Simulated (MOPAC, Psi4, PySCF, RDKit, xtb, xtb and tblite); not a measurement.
Two geometries of C7H10SSi, SMILES SC[SiH2]c1ccccc1, relaxed at GFN2-xTB with one dihedral held; other torsions can differ between them too.

Structure A

```
19

S     -4.3507    -0.5915     0.2046
C     -2.5470    -0.7755     0.4223
Si    -2.0953    -0.6207     2.2659
C     -0.2426    -0.8678     2.4989
C      0.2944    -0.7674     3.7794
C      1.6463    -0.9436     4.0061
C      2.4939    -1.2258     2.9471
C      1.9793    -1.3294     1.6663
C      0.6246    -1.1519     1.4476
H     -4.4450     0.6356     0.7111
H     -2.0616    -0.0435    -0.2205
H     -2.3307    -1.7669     0.0307
H     -2.8607    -1.6241     3.0110
H     -2.4858     0.7289     2.7045
H     -0.3637    -0.5475     4.6076
H      2.0422    -0.8617     5.0082
H      3.5511    -1.3644     3.1203
H      2.6352    -1.5494     0.8361
H      0.2351    -1.2362     0.4429
```

Structure B

```
19

S     -4.3614    -0.5688     0.2519
C     -2.5467    -0.7660     0.4201
Si    -2.1716    -1.5334     2.1227
C     -0.3142    -1.7759     2.3295
C      0.1689    -2.2870     3.5308
C      1.5211    -2.4887     3.7328
C      2.4238    -2.1801     2.7281
C      1.9635    -1.6707     1.5263
C      0.6079    -1.4720     1.3321
H     -4.4308     0.6564     0.7643
H     -2.0933     0.2039     0.2401
H     -2.2637    -1.4298    -0.3942
H     -2.8796    -2.8139     2.2049
H     -2.6813    -0.6097     3.1462
H     -0.5324    -2.5287     4.3164
H      1.8744    -2.8869     4.6732
H      3.4815    -2.3365     2.8820
H      2.6625    -1.4282     0.7386
H      0.2610    -1.0743     0.3887
```

Problem. Which is lower in energy at the level PBE0-D3(BJ)/def2-SVP // GFN2-xTB in Psi4 1.11, and by how much?

Solution. A is lower, by 0.88 kcal/mol (dihedral H10–S1–C2–Si3: 60° in A, 90° in B).

E(B) − E(A) in kcal/mol at the other levels, on the same two geometries: GFN2-xTB (xtb and tblite) 0.82; MMFF94 // GFN2-xTB (RDKit) 0.56; PBE0/def2-SVP // GFN2-xTB (Psi4) 0.84; PBE/def2-SVP // GFN2-xTB (Psi4) 0.88; PBE-D3(BJ)/def2-SVP // GFN2-xTB (Psi4) 0.93; UFF // GFN2-xTB (RDKit) 0.57; AM1, restricted, heats of formation // GFN2-xTB (MOPAC) -0.44; PM7, restricted, heats of formation // GFN2-xTB (MOPAC) -0.88; GFN1-xTB // GFN2-xTB (xtb) 0.18; restricted B3LYP/6-31G*, spherical d, density fitting // GFN2-xTB (PySCF) 0.86; restricted MP2 (frozen core)/6-31G*, spherical d // GFN2-xTB (PySCF) 0.94.

MMFF94 has few fitted parameters for silicon.
